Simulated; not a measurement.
Ionisation ladder of seaborgium, from Sg to Sg14+. Each ion is in the ground configuration listed by NIST, and IE = E(next ion) - E(this ion). All-electron calculation, non-relativistic Kohn-Sham, PBE, spin-polarised, spherical densities, point nucleus; open shells are filled with parallel spins first (spin-orbit coupling, left out, can overturn this in heavy ions); relativity is left out, which matters for an element this heavy. Program: a radial shooting solver on a logarithmic mesh with Libxc functionals.

| species | configuration | IE, Delta-SCF (eV) | -e(HOMO) (eV) | HOMO | IE, NIST (eV) | kind | error (eV) |
|---|---|---|---|---|---|---|---|
| Sg | [Rn] 5f14 6d4 7s2 | 11.359 | 3.778 | 7s down | 7.8 | semi-emp. | +3.559 |
| Sg+ | [Rn] 5f14 6d3 7s2 | 13.191 | 10.435 | 7s down | 17.1 | semi-emp. | -3.909 |
| Sg2+ | [Rn] 5f14 6d3 7s1 | 21.093 | 17.861 | 7s up | 25.8 | semi-emp. | -4.707 |
| Sg3+ | [Rn] 5f14 6d3 | 36.943 | 31.419 | 6d up | 35.5 | semi-emp. | +1.443 |
| Sg4+ | [Rn] 5f14 6d2 | 48.418 | 42.579 | 6d up | 47.2 | semi-emp. | +1.218 |
| Sg5+ | [Rn] 5f14 6d1 | 60.444 | 54.349 | 6d up | 59.3 | semi-emp. | +1.144 |
| Sg6+ | [Rn] 5f14 | 123.86 | 100.79 | 6p | 109 | theory | +14.9 |
| Sg7+ | [Rn] 5f13 | 146.65 | 118.29 | 6p down | 122 | theory | +24.7 |
| Sg8+ | [Rn] 5f12 | 170.28 | 136.41 | 6p down | 152 | theory | +18.3 |
| Sg9+ | [Rn] 5f11 | 194.68 | 155.14 | 6p down | 170 | theory | +24.7 |
| Sg10+ | [Rn] 5f10 | 219.81 | 174.43 | 6p down | 200 | theory | +19.8 |
| Sg11+ | [Rn] 5f9 | 245.62 | 194.25 | 6p down | 224 | theory | +21.6 |
| Sg12+ | [Rn] 5f8 | 272.08 | 214.59 | 6p down | 251 | theory | +21.1 |
| Sg13+ | [Rn] 5f7 | 306.01 | 235.43 | 6p down | 285 | theory | +21.0 |
| Sg14+ | [Rn] 5f6 | 334.17 | 257.16 | 6p down | 306 | theory | +28.2 |

Reference values: NIST Atomic Spectra Database (exp. = measured, semi-emp. = semi-empirical, theory = theoretical value adopted there). The ionisation energy per charge of the ion left behind rises most, in proportion, at Sg6+ ([Rn] 5f14), from 10.074 to 17.694 eV. Against the entries that are not theoretical the mean signed error is +2.2 % and the largest +45.6 %. Relativity is left out here, which matters for elements this heavy. Open shells are spherical and high-spin; term and fine-structure splittings are not resolved.

Time and hardware: 16 timed runs behind this took 0.23 to 2.9 s of wall time each (median 0.25 s), on one thread (processor not recorded).
